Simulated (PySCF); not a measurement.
CH7F2NSi2, SMILES N[Si@H](F)C[SiH2]F. Atoms are numbered in the order given.

```xyz
13

N      1.4703    -0.3480    -0.8925
Si     1.1349     0.4180     0.5959
F      1.7359    -0.3740     1.8938
C     -0.7210     0.4973     0.8259
Si    -1.7138     0.3030    -0.7352
F     -1.3310    -1.1489    -1.3922
H      0.8942    -1.1159    -1.2226
H      2.3960    -0.3555    -1.3031
H      1.7992     1.7474     0.6145
H     -0.9849     1.4575     1.3025
H     -1.0196    -0.2942     1.5352
H     -3.1780     0.2655    -0.4579
H     -1.4134     1.3587    -1.7403
```

Geometry: PBE0-D3(BJ)/def2-SVP. The structure was generated by enumeration; whether it is a known compound was not checked. Other conformers were not sampled.

Method: PBE0/def2-TZVP run with PySCF.

ESP charges are fitted to the potential on shells at 1.4 to 2.0 van der Waals radii. Atomic charges (e):

| atom | IAO | Mulliken | meta-Löwdin | ESP fit |
|---|---|---|---|---|
| N1 | -0.87 | -0.63 | -0.74 | -1.10 |
| Si2 | 1.32 | 0.63 | 1.14 | 0.98 |
| F3 | -0.56 | -0.33 | -0.52 | -0.37 |
| C4 | -0.92 | -0.48 | -0.76 | -0.73 |
| Si5 | 1.10 | 0.47 | 0.94 | 0.62 |
| F6 | -0.55 | -0.35 | -0.52 | -0.29 |
| H7 | 0.28 | 0.26 | 0.25 | 0.42 |
| H8 | 0.28 | 0.24 | 0.25 | 0.42 |
| H9 | -0.16 | -0.05 | -0.13 | -0.15 |
| H10 | 0.18 | 0.15 | 0.16 | 0.18 |
| H11 | 0.18 | 0.16 | 0.16 | 0.22 |
| H12 | -0.14 | -0.03 | -0.11 | -0.11 |
| H13 | -0.15 | -0.03 | -0.11 | -0.10 |

Computed Mayer and Wiberg (Löwdin basis) orders of the bonds:
| bond | Mayer | Wiberg |
|---|---|---|
| N1–Si2 | 1.21 | 1.57 |
| Si2–F3 | 1.08 | 1.65 |
| Si2–C4 | 0.98 | 1.13 |
| C4–Si5 | 1.02 | 1.21 |
| Si5–F6 | 1.02 | 1.63 |
| N1–H7 | 0.89 | 0.93 |
| N1–H8 | 0.91 | 0.95 |
| Si2–H9 | 0.95 | 0.90 |
| C4–H10 | 0.91 | 0.82 |
| C4–H11 | 0.91 | 0.82 |
| Si5–H12 | 0.94 | 0.93 |
| Si5–H13 | 0.95 | 0.94 |
